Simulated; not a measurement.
`C[SiH](S)[SeH]` + `[CH3][In]([NH2])[Cl]` → `[CH3][In]([Cl])[SeH]` + `C[SiH](N)S`  (redistribution)

Gas-phase electronic energies from the program, PBE0-D4/def2-TZVP geometries. CBS: MP2 limit from def2 TZ/QZ plus the TZ coupled-cluster correction, frozen cores. Functionals use def2-TZVPP. B3LYP here is the variant with VWN-RPA as its local correlation; programs differ in this. def2 core potentials past Kr. For In, Se outer-core shells are correlated without core-valence functions, which leaves a few kJ/mol of doubt a bond. Scalar relativity is left out up to krypton. Each species was taken in one conformer, which may not be the lowest.

`C[SiH](S)[SeH]`:

Z-matrix (Å, degrees):
```
C
Si 1 1.862
H 1 1.092 2 109.9
H 1 1.092 2 110.7 3 -120.1
H 1 1.094 2 110.5 3 119.7
S 2 2.140 1 110.8 3 178.9
Se 2 2.275 1 113.5 3 58.9
H 2 1.486 1 110.6 3 -56.7
H 6 1.346 2 94.5 1 42.2
H 7 1.470 2 92.8 1 60.1
```

`[CH3][In]([NH2])[Cl]`:

Z-matrix (Å, degrees):
```
C
In 1 2.127
H 1 1.089 2 108.9
H 1 1.090 2 109.6 3 119.9
H 1 1.090 2 110.2 3 -120.4
N 2 2.004 1 133.3 3 -177.8
Cl 2 2.352 1 118.0 3 -4.5
H 6 1.009 2 117.4 1 -167.7
H 6 1.008 2 120.7 1 -27.8
```

`[CH3][In]([Cl])[SeH]`:

Cartesian coordinates in Å:
```
C 1.159 0.533 -0.994
In -0.316 -0.107 0.405
Cl -0.175 0.703 2.601
Se -2.269 -1.633 0.124
H 1.061 -0.012 -1.932
H 1.030 1.600 -1.173
H 2.146 0.363 -0.564
H -2.634 -1.447 1.534
```

`C[SiH](N)S`:

```xyz
11

C     1.161    0.294   -0.892
Si   -0.446   -0.027   -0.012
N    -0.298    0.570    1.583
S    -0.912   -2.110    0.208
H     1.122   -0.101   -1.909
H     1.365    1.367   -0.957
H     1.991   -0.188   -0.370
H    -1.565    0.541   -0.821
H     0.296    1.354    1.794
H    -1.029    0.451    2.263
H    -1.686   -2.151   -0.888
```

```csv
level,ΔE (kcal/mol),difference from CCSD(T)/CBS
PBE0-D4,-22.1,-0.8
B3LYP-D4,-22.9,-1.6
ωB97X-V,-21.9,-0.6
B2PLYP,-22.7,-1.4
PBE,-21.0,0.3
r2SCAN,-22.7,-1.4
PBE0,-22.5,-1.2
B3LYP,-23.5,-2.2
HF/def2-TZVPP,-26.7,-5.4
SCS-MP2/def2-TZVPP,-21.7,-0.4
CCSD/def2-TZVPP,-22.4,-1.1
CCSD(T)/def2-TZVPP,-21.7,-0.4
HF/def2-QZVPP,-26.7,-5.4
HF/CBS(def2),-26.7,-5.4
MP2/CBS(def2),-21.0,0.3
CCSD/CBS(def2),-22.0,-0.7
CCSD(T)/CBS,-21.3,0
```

Largest T1 diagnostic among the species: 0.013.

In def2-TZVPP, CCSD(T) changes the Hartree–Fock value by +5.1 kcal/mol (the triples alone add +0.7 kcal/mol) and MP2 changes it by +5.3 kcal/mol. From PBE to PBE0 (25 % exact exchange), in def2-TZVPP and without D4, ΔE moves by −1.5 kcal/mol.

CCSD(T)/CBS has its own doubt, a few kJ/mol and more with outer-core shells, so smaller differences from it don't rank the levels.

Wall-clock times of runs on species here (8 to 11 atoms): PBE0-D4/def2-TZVPP single point (4 runs), 2.1 to 4.2 s each; B3LYP-D4/def2-TZVPP single point (4 runs), 3.6 to 6.5 s each; wB97X-V/def2-TZVPP single point (4 runs), 6 to 10 s each; PBE0-D4/def2-TZVP relaxation (4 runs), 23 to 40 s each; PBE0-D4/def2-TZVP vibrational analysis (2 runs), 2 to 2.4 min each; CCSD(T)/def2-TZVPP single point (4 runs), 71 s to 3.6 min each. They ran on 4 threads of Arm Neoverse V1 or Arm Neoverse V2 (where recorded). Some hosts were shared, so the times are rough. The program was a development build.
